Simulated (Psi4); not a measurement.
C$_{4}$H$_{16}$Ga$_{2}$N$_{2}$, singlet, geometry from GFN2-xTB (such geometries of metal compounds can be far from the true shape), atoms displaced at random by about 0.002 Å a coordinate; PBE/6-31G in Psi4.

The Psi4 input:
```
memory 2 GB

molecule {
0 1
Ga    1.48484405   -0.02686753    0.00358420
Ga   -1.48376779    0.03023963   -0.00448535
N     0.02960073    1.41806343    0.00850637
H     0.03946633    2.03571398   -0.80337650
H     0.03898725    2.02630198    0.82777735
C     2.29934608   -0.04331809    1.85531840
H     2.90229036   -0.93393473    2.03126809
H     1.50886496   -0.03147502    2.61215768
H     2.93963243    0.82012322    2.02899865
C     2.28662332   -0.04213692   -1.85465158
H     2.89521396   -0.93634633   -2.03062289
H     2.93277658    0.82438623   -2.03227929
H     1.49269586   -0.02974462   -2.61252972
N    -0.02636612   -1.41800811    0.00648272
H    -0.03819968   -2.03729440   -0.80549552
H    -0.04234112   -2.03208654    0.82280076
C    -2.30168091    0.04385043    1.84893113
H    -2.94579709   -0.82118820    2.01639006
H    -2.91486404    0.93165752    2.02058333
H    -1.51338544    0.02663318    2.61233546
C    -2.28223883    0.04496929   -1.86185041
H    -2.92182901   -0.82285832   -2.04421665
H    -1.48459892    0.02964415   -2.61440010
H    -2.88677051    0.93682108   -2.03929735
}

set {
  basis 6-31g
}

energy('pbe')
print_variables()
```

The log (banner, timings and long lists left out):

```
   => Loading Basis Set <=

    Name: 6-31G
    Role: ORBITAL
    Keyword: BASIS

         ---------------------------------------------------------
                                   SCF
               by Justin Turney, Rob Parrish, Andy Simmonett
                          and Daniel G. A. Smith
                              RKS Reference
         ---------------------------------------------------------

  ==> Geometry <==

    Molecular point group: c1
    Full point group: C1

    Geometry (in Angstrom), charge = 0, multiplicity = 1:

       Center              X                  Y                   Z               Mass
    ------------   -----------------  -----------------  -----------------  -----------------
         GA           1.484208214994    -0.027997274631     0.003624344898    68.925573500000
         GA          -1.484403625006     0.029109885369    -0.004445205102    68.925573500000
         N            0.028964894994     1.416933685369     0.008546514898    14.003074004430
         H            0.038830494994     2.034584235369    -0.803336355102     1.007825032230
         H            0.038351414994     2.025172235369     0.827817494898     1.007825032230
         C            2.298710244994    -0.044447834631     1.855358544898    12.000000000000
         H            2.901654524994    -0.935064474631     2.031308234898     1.007825032230
         H            1.508229124994    -0.032604764631     2.612197824898     1.007825032230
         H            2.938996594994     0.818993475369     2.029038794898     1.007825032230
         C            2.285987484994    -0.043266664631    -1.854611435102    12.000000000000
         H            2.894578124994    -0.937476074631    -2.030582745102     1.007825032230
         H            2.932140744994     0.823256485369    -2.032239145102     1.007825032230
         H            1.492060024994    -0.030874364631    -2.612489575102     1.007825032230
         N           -0.027001955006    -1.419137854631     0.006522864898    14.003074004430
         H           -0.038835515006    -2.038424144631    -0.805455375102     1.007825032230
         H           -0.042976955006    -2.033216284631     0.822840904898     1.007825032230
         C           -2.302316745006     0.042720685369     1.848971274898    12.000000000000
         H           -2.946432925006    -0.822317944631     2.016430204898     1.007825032230
         H           -2.915499875006     0.930527775369     2.020623474898     1.007825032230
         H           -1.514021275006     0.025503435369     2.612375604898     1.007825032230
         C           -2.282874665006     0.043839545369    -1.861810265102    12.000000000000
         H           -2.922464845006    -0.823988064631    -2.044176505102     1.007825032230
         H           -1.485234755006     0.028514405369    -2.614359955102     1.007825032230
         H           -2.887406345006     0.935691335369    -2.039257205102     1.007825032230

  Running in c1 symmetry.

  Rotational constants: A =      0.05476  B =      0.02364  C =      0.01954 [cm^-1]
  Rotational constants: A =   1641.52638  B =    708.67956  C =    585.91602 [MHz]
  Nuclear repulsion = 1070.924099108009386

  Charge       = 0
  Multiplicity = 1
  Electrons    = 116
  Nalpha       = 58
  Nbeta        = 58

  ==> Algorithm <==

  SCF Algorithm Type is DF.
  DIIS enabled.
  MOM disabled.
  Fractional occupation disabled.
  Guess Type is SAD.
  Energy threshold   = 1.00e-06
  Density threshold  = 1.00e-06
  Integral threshold = 1.00e-12

  ==> Primary Basis <==

  Basis Set: 6-31G
    Blend: 6-31G
    Number of shells: 84
    Number of basis functions: 144
    Number of Cartesian functions: 144
    Spherical Harmonics?: false
    Max angular momentum: 2

  ==> DFT Potential <==

   => LibXC <=

    Version 7.1.2
    S. Lehtola, C. Steigemann, M. J. T. Oliveira, and M. A. L. Marques,  SoftwareX 7, 1–5 (2018) (10.1016/j.softx.2017.11.002)

   => Composite Functional: PBE <=

    PBE GGA Exchange-Correlation Functional

    J.P. Perdew et. al., Phys. Rev. Lett., 77(18), 3865-3868, 1996

    Deriv               =              1
    GGA                 =           TRUE
    Meta                =          FALSE

    Exchange Hybrid     =          FALSE
    MP2 Hybrid          =          FALSE

   => Exchange Functionals <=

    1.0000     XC_GGA_X_PBE

   => Correlation Functionals <=

    1.0000     XC_GGA_C_PBE

   => LibXC Density Thresholds  <==

    XC_GGA_C_PBE:  1.00E-12
    XC_GGA_X_PBE:  1.00E-15

   => Molecular Quadrature <=

    Radial Scheme          =       TREUTLER
    Pruning Scheme         =           NONE
    Nuclear Scheme         =       TREUTLER

    Blocking Scheme        =         OCTREE
    BS radius alpha        =              1
    Pruning alpha          =              1
    Radial Points          =             75
    Spherical Points       =            302
    Total Points           =         506583
    Total Blocks           =           3694
    Max Points             =            256
    Max Functions          =            132
    Weights Tolerance      =       1.00E-15

   => Loading Basis Set <=

    Name: (6-31G AUX)
    Role: JKFIT
    Keyword: DF_BASIS_SCF

  ==> Integral Setup <==

  SCF_SUBTYPE=INCORE selected. In-core MEM_DF algorithm will be used.
  Using in-core AOs.

  ==> MemDFJK: Density-Fitted J/K Matrices <==

    J tasked:                   Yes
    K tasked:                    No
    wK tasked:                   No
    Algorithm:                 Core
    Schwarz Cutoff:           1E-12
    Mask sparsity (%):       8.4105
    Fitting Condition:        1E-10

   => Auxiliary Basis Set <=

  Basis Set: (6-31G AUX)
    Blend: CC-PVDZ-JKFIT
    Number of shells: 382
    Number of basis functions: 1304
    Number of Cartesian functions: 1304
    Spherical Harmonics?: false
    Max angular momentum: 3

  Minimum eigenvalue in the overlap matrix is 7.7168921309E-04.
  Reciprocal condition number of the overlap matrix is 1.2455606812E-04.
    Using symmetric orthogonalization.

  ==> Pre-Iterations <==

  SCF Guess: Superposition of Atomic Densities via on-the-fly atomic UHF (no occupation information).

   -------------------------
    Irrep   Nso     Nmo
   -------------------------
     A        144     144
   -------------------------
    Total     144     144
   -------------------------

  ==> Iterations <==

                           Total Energy        Delta E     RMS |[F,P]|

   @DF-RKS iter SAD: -4112.80320705218855   -4.11280e+03   0.00000e+00
   @DF-RKS iter   1: -4114.79791382266467   -1.99471e+00   3.26807e-02 DIIS/ADIIS
   @DF-RKS iter   2: -3999.50000628531097    1.15298e+02   7.62605e-02 DIIS/ADIIS
   @DF-RKS iter   3: -4118.69928138566411   -1.19199e+02   1.40343e-02 DIIS/ADIIS
   @DF-RKS iter   4: -4119.36627610706546   -6.66995e-01   5.59243e-03 DIIS/ADIIS
   @DF-RKS iter   5: -4119.70076620671534   -3.34490e-01   1.19845e-03 DIIS/ADIIS
   @DF-RKS iter   6: -4119.71426135233560   -1.34951e-02   3.23640e-04 DIIS/ADIIS
   @DF-RKS iter   7: -4119.71484955287451   -5.88201e-04   2.35651e-05 DIIS
   @DF-RKS iter   8: -4119.71485035512069   -8.02246e-07   1.90002e-05 DIIS
   @DF-RKS iter   9: -4119.71485367127116   -3.31615e-06   2.76117e-06 DIIS
   @DF-RKS iter  10: -4119.71485372038205   -4.91109e-08   1.41342e-06 DIIS
   @DF-RKS iter  11: -4119.71485373853375   -1.81517e-08   3.21397e-07 DIIS
  Energy and wave function converged.

  ==> Post-Iterations <==

   Electrons on quadrature grid:
      Ntotal   =  116.0002070362 ; deviation = 2.070e-04

    Orbital Energies [Eh]
    ---------------------

    Doubly Occupied:

[...]
      58A     -0.203145

    Virtual:

[...]
    Final Occupation by Irrep:
              A
    DOCC [    58 ]
    NA   [    58 ]
    NB   [    58 ]

  @DF-RKS Final Energy: -4119.71485373853375

   => Energetics <=

    Nuclear Repulsion Energy =           1070.9240991080093863
    One-Electron Energy =               -7872.8118820689342101
    Two-Electron Energy =                2872.9676729039156271
    DFT Exchange-Correlation Energy =    -190.7947436815246363
    Empirical Dispersion Energy =           0.0000000000000000
    VV10 Nonlocal Energy =                  0.0000000000000000
    Total Energy =                      -4119.7148537385337477

Computation Completed

Properties will be evaluated at   0.000000,   0.000000,   0.000000 [a0]

Properties computed using the SCF density matrix

 Multipole Moments:

 ------------------------------------------------------------------------------------
     Multipole            Electronic (a.u.)      Nuclear  (a.u.)        Total (a.u.)
 ------------------------------------------------------------------------------------

 L = 1.  Multiply by 2.5417464519 to convert [e a0] to [Debye]
 Dipole X            :         -0.0019425           -0.0062562           -0.0081987
 Dipole Y            :          0.0381837           -0.0370133            0.0011704
 Dipole Z            :          0.0056237           -0.0033573            0.0022664
 Magnitude           :                                                    0.0085863

 ------------------------------------------------------------------------------------

  Variable Map:
  ----------------------------------------------------------------------------
[...]
  Array Variable Map:
  ----------------------------------------------------------------------------
[...]
[...]
```
